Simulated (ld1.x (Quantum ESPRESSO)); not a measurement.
## LDA (PZ) TM dataset for Bi (Z = 83), scalar-relativistic all-electron reference.

ld1.x (Quantum ESPRESSO) 7.5 input, shortened:

```
&input
   title='Bi', zed=83., rel=1, dft='PZ', iswitch=3,
   config='[Xe] 4f14 5d10 6s2 6p3'
 /
 &inputp
   pseudotype=2, tm=.true., lloc=-1, rcloc=1.15,
   nlcc=.false.
 /
3
6S  1  0   2.00   0.00  1.55  1.55  0.0
6P  2  1   3.00   0.00  2.50  2.50  0.0
5D  3  2  10.00   0.00  1.30  1.30  0.0
 &test
   configts(1)='5d10 6s2 6p3'
 /
```

All-electron outer shells of the reference configuration (LDA (PZ), scalar-relativistic, ld1.x):

```
shell  level (eV)  outermost node (bohr)  outermost maximum (bohr)
   4f     -152.95                      –                      0.34
   5p      -95.96                   0.48                      0.86
   5d      -27.18                   0.51                      1.03
   6s      -14.76                   0.98                      1.86
   6p       -4.77                   1.14                      2.44
```

Results:

```json
{
  "Cutoffs needed": "90 Ry and 120 Ry (the cutoffs (Ry, on a coarse ladder) from which the occupation-weighted sum of valence levels, in a spherical-Bessel basis at the reference potential, stays within 10 and 1 mRy of its value at 400 Ry)",
  "Ghost test": "ghost states, extra bound levels that the all-electron valence spectrum of the same l lacks: s at -260.6 eV, p at -162.2 eV; a true bound ghost makes a file unfit for plane-wave use (spherical-Bessel basis up to 400 Ry, 20 bohr box)",
  "Largest excitation error": "+37 meV (all-electron minus pseudo) for 5d10 6s1 6p0, out of 7 test configurations"
}
```

Generation and tests took about 2.5 s on one core of a shared server CPU.
